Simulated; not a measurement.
A set of 12 reactions (atomization), with CCSD(T)/CBS values in kJ/mol:

```tsv
reaction	ΔE
`[NH2][GeH]1[CH2][SiH2]1` → C• + Ge• + 7 H• + N• + Si•	3524.2
`C[SiH2]CCF` → 3 C• + F• + 9 H• + Si•	5162.7
`CC=C=C[SiH3]` → 4 C• + 8 H• + Si•	5067.3
`O=C1OC(=O)c2ccccc21` → 8 C• + 4 H• + 3 O•	7892.5
`F[C@@H]1CC[C@H](F)O1` → 4 C• + 2 F• + 6 H• + O•	5429.2
`CBCNC` → B• + 3 C• + 10 H• + N•	5625.7
`FCC(F)(F)COC(F)(F)F` → 4 C• + 6 F• + 4 H• + O•	6178.0
`C[S][Sn]([F])([S]C)[S]C` → 3 C• + F• + 9 H• + 3 S• + Sn•	6013.8
`CC(C)[O][ZnH]` → 3 C• + 8 H• + O• + Zn (atom)	4651.9
`C[SiH](O)S[SiH3]` → C• + 8 H• + O• + S• + 2 Si•	4531.7
`N[SiH2]CBO` → B• + C• + 8 H• + N• + O• + Si•	4808.7
`[SiH3]C(S)=[Se]` → C• + 4 H• + S• + Se• + Si•	2460.2
```

Isolated molecules relaxed with PBE0-D4/def2-TZVP; ΔE leaves out vibrations. CCSD(T)/CBS adds triple-zeta CCSD(T) − MP2 to the extrapolated MP2 energy (def2 sets, frozen cores). This one scheme is used for every species, atoms too. For atomizations the MP2-based limit and the directly extrapolated one differ by several kJ/mol either way, and by 10 to 25 for some Ge, Se and Sn compounds, so smaller differences from it don't rank the levels. Functionals use def2-TZVPP. B3LYP here is the variant with VWN-RPA as its local correlation; programs differ in this. HSE06 is defined as in plane-wave codes. Open shells (•) are unrestricted, without spin–orbit coupling. Spin–orbit coupling would lower the free atoms: a little for B, C, F, O, S, Si; clearly for Ge, Se; strongly for Sn. def2 core potentials past Kr. Bonds to Ge, Se, Sn, Zn are less sure, by a few kJ/mol each and by 10 to 20 or more in all where they break to atoms, as the def2 sets lack core-valence functions. Scalar relativity is left out up to krypton. Each species was taken in one conformer, which may not be the lowest.

(1) Give the mean, mean absolute and largest difference (level minus CCSD(T)/CBS, kJ/mol) for: LDA (SPW92), BLYP-D4, PBE0-D4, r2SCANh-D4, BHLYP-D4, ωB97X-V, revPBE, PBE0, B3LYP, r2SCANh, r2SCAN0, HSE06, CCSD(T)/def2-TZVPP, HF/def2-QZVPP. (An estimate is asked.)

The largest T1 diagnostic in the set is 0.017, for Zn (atom) (customary mark 0.02).

CCSD(T)/CBS is a level of theory with its own doubt, and the functionals carry their triple-zeta basis error, so these figures describe this set and don't rank the functionals.

## Answers

(1) Computed: 
```json
{"level": "LDA (SPW92)", "mean": "790.2", "mean absolute": "790.2", "largest": "1533.9"}
{"level": "BLYP-D4", "mean": "-6.9", "mean absolute": "32.9", "largest": "118.9"}
{"level": "PBE0-D4", "mean": "25.8", "mean absolute": "41.2", "largest": "196.9"}
{"level": "r2SCANh-D4", "mean": "-10.0", "mean absolute": "19.3", "largest": "48.9"}
{"level": "BHLYP-D4", "mean": "-162.1", "mean absolute": "162.1", "largest": "-342.3"}
{"level": "ωB97X-V", "mean": "19.4", "mean absolute": "20.0", "largest": "47.5"}
{"level": "revPBE", "mean": "-99.4", "mean absolute": "107.4", "largest": "-181.2"}
{"level": "PBE0", "mean": "-0.3", "mean absolute": "43.1", "largest": "155.7"}
{"level": "B3LYP", "mean": "-54.6", "mean absolute": "54.6", "largest": "-137.7"}
{"level": "r2SCANh", "mean": "-18.3", "mean absolute": "24.2", "largest": "-54.6"}
{"level": "r2SCAN0", "mean": "-69.7", "mean absolute": "69.7", "largest": "-142.2"}
{"level": "HSE06", "mean": "5.4", "mean absolute": "43.8", "largest": "167.8"}
{"level": "CCSD(T)/def2-TZVPP", "mean": "-133.1", "mean absolute": "133.1", "largest": "-208.2"}
{"level": "HF/def2-QZVPP", "mean": "-1407.2", "mean absolute": "1407.2", "largest": "-2329.0"}
```

Wall times of runs on species here (8 to 17 atoms): BLYP-D4/def2-TZVPP single point (12 runs), 1.1 to 6 s each on 2 to 4 threads, plus one NVIDIA H100 GPU for 3 of the runs; BHLYP-D4/def2-TZVPP single point (12 runs), 1.7 to 6.5 s each on 2 to 4 threads, plus one NVIDIA H100 GPU for 3 of the runs; r2SCANh-D4/def2-TZVPP single point (12 runs), 2.4 to 9.5 s each on 2 to 4 threads, plus one NVIDIA H100 GPU for 3 of the runs; MP2/def2-QZVPP single point (11 runs), 7 to 38 s each on 2 to 4 threads, plus one NVIDIA H100 GPU for 3 of the runs; PBE0-D4/def2-TZVP relaxation (12 runs), 13 s to 2 min each on 2 to 4 threads, plus one NVIDIA H100 GPU for 3 of the runs; PBE0-D4/def2-TZVP vibrational analysis (11 runs), 81 s to 5.3 min each on 2 to 4 threads, plus one NVIDIA H100 GPU for 2 of the runs. They ran on various AMD EPYC, Arm Neoverse and Intel Xeon processors. The hosts and some GPUs were shared, so the times are rough. The program was a development build.
